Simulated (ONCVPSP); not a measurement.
**astatine: ONCV pseudisation with BLYP, scalar-relativistic reference atom.**

ONCVPSP 4.0.1 input, shortened (lines: element, Z, core and valence counts, functional; n l f; lmax; l rc ep ncon nbas qcut; lloc lpopt rc5 dvloc0; l nproj debl; icmod fcfact rcfact), BLYP, scalar-relativistic:

```
  At 85.00   10    5  -106131      upf
    1    0    2.00
    2    0    2.00
    2    1    6.00
    3    0    2.00
    3    1    6.00
    3    2   10.00
    4    0    2.00
    4    1    6.00
    4    2   10.00
    4    3   14.00
    5    0    2.00
    5    1    6.00
    5    2   10.00
    6    0    2.00
    6    1    5.00
    2
    0    1.20    0.00    3    8   10.60
    1    1.55    0.00    4    7    7.70
    2    1.85    0.00    4    8    7.20
    4    4    0.90    0.00
    0    2    2.00
    1    3    2.80
    2    1    1.30
    3    1.75    1.35
```

All-electron outer shells of the reference configuration (BLYP, scalar-relativistic, ld1.x):

| shell | level (eV) | outermost node (bohr) | outermost maximum (bohr) |
| --- | --- | --- | --- |
| 4d | -488.38 | 0.18 | 0.37 |
| 4f | -194.24 | – | 0.33 |
| 5s | -186.35 | 0.43 | 0.74 |
| 5p | -116.59 | 0.46 | 0.81 |
| 5d | -39.39 | 0.49 | 0.97 |
| 6s | -19.25 | 0.93 | 1.70 |
| 6p | -6.51 | 1.07 | 2.16 |

Question: Estimate the cutoffs (Ha) at which the residual kinetic energy of the hardest occupied pseudo-wave falls to 1 and 0.1 mHa per electron.

Answer: 42 Ha and 48 Ha.

Question: Does the potential have ghost states?

Answer: No bound ghost flagged; GHOST(+) flagged for s at 293.1 eV.

Question: Tests: 5s2 5p6 5d10 6s2 6p4; 5s2 5p6 5d10 6s2 6p3; 5s2 5p6 5d10 6s2 6p2; 5s2 5p6 5d10 6s2 6p4.5. Which has the largest error in its energy relative to the reference configuration, and how large is it?

Answer: 5s2 5p6 5d10 6s2 6p2, with -34 meV (all-electron minus pseudo) on +56.44 eV.

Time and hardware: the ONCVPSP run behind this took 6.7 s of wall time on one thread (processor not recorded).
